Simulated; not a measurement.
Someone meant to run PBE/3-21G run with an electronic-structure code on Cl2Sb, doublet, geometry from GFN2-xTB (the spin is typed, not shown lowest) (all electrons, no relativity).

Input for the program:
Input:
```yaml
crystal:
  periodic: [false, false, false]
  atoms:
    - {symbol: Sb, position_ang: [0.40500205, -0.02305416, 0.49689672]}
    - {symbol: Cl, position_ang: [0.72554758, 0.35536175, -1.81698212]}
    - {symbol: Cl, position_ang: [-1.94055374, -0.28619928, 0.32629196]}
basis:
  gaussian:
    orbitals: 3-21G.json
hamiltonian:
  xc: pbe
```
The basis file holds 3-21G in the JSON format of the Basis Set Exchange.

It wrote (shortened):

```
Functional definition: PBE
691 factors; integrals over basis functions are off by at most 7.5e-5 eV
mean field evaluation 1: about -196024.0661 eV, gradient 2.1e1 eV
mean field evaluation 2: about -196024.0725 eV, gradient 2.1e1 eV
mean field evaluation 4: about -196025.4154 eV, gradient 3.1e0 eV
mean field evaluation 8: about -196025.4687 eV, gradient 8.2e-3 eV
mean field evaluation 16: about -195992.1633 eV, gradient 7.0e1 eV
mean field -196025.46871941 eV, -7203.8031046032 hartree, gradient 1.6e-5 eV, S^2 0.750000; 0 other end points of the search recorded, 0 dependent functions left out
reference -196025.46874618 eV, -7203.8031055872 hartree; 43, 42 occupied and 16, 17 virtual orbitals, 691 factors
Total energy: -196025.46874618 eV, -7203.8031055872 hartree
```

Problem. Diagnose this run.

Solution. The magnetization block was left out for an open shell. The run ends without an error, but with the result of another method (restricted open-shell): -7203.80311 Eh against -7203.80331 Eh for the correct input (0.131 kcal/mol). Mend: spin_polarized with the unpaired electrons.
```diff
   xc: pbe
+magnetization: {spin_polarized: true, initial_magnetization: 1}
```
